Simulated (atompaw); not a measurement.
**Pseudopotential generation for zirconium: PAW (atompaw), PBE, scalar-relativistic.**

atompaw 4.2.0.5 input, output lines left out:

```
Zr 40
GGA-PBE scalarrelativistic loggrid 1500 logderivrange -7 5 301
5 5 4 0 0 0
5 0 0
5 1 0
4 2 2
0 0 0
c
c
c
v
v
c
c
v
v
c
v
2
2.40 2.00 2.15 1.60
n
n
y
-0.35
n
custom rrkj vanderbiltortho sinc
bessel
2.15
1.85
1.75
2.40
2.40
2.40
```

All-electron outer shells of the reference configuration (PBE, scalar-relativistic, ld1.x):

```tsv
shell	level (eV)	outermost node (bohr)	outermost maximum (bohr)
3d	-189.26	–	0.35
4s	-68.99	0.55	1.08
4p	-46.92	0.56	1.17
4d	-17.30	0.58	1.57
5s	-16.04	1.45	2.85
5p	-11.67	1.66	3.44
```

Task: Does the generator finish with these settings?

Result: Yes, a potential is produced.

Task: Estimate the cutoffs (Ry, on a coarse ladder) from which the occupation-weighted sum of valence levels, in a spherical-Bessel basis at the reference potential, stays within 10 and 1 mRy of its value at 400 Ry.

Result: 25 Ry and 45 Ry.

Task: Does the potential have ghost states?

Result: No extra level below or beside the all-electron valence levels (s, p, d, f tested).

Task: Is the overlap operator S = 1 + Σ q|β⟩⟨β| positive definite (Bessel basis up to 400 Ry)?

Result: Yes: its lowest eigenvalue is 0.06 (p channel).

Task: Which valence shell sets the plane-wave cutoff?

Result: 4p: its level needs 25 Ry to come within 1 mRy, against 18 Ry for 4d.

Run time: the atompaw run behind this needed 2.1 s of wall time on one thread (processor not recorded).
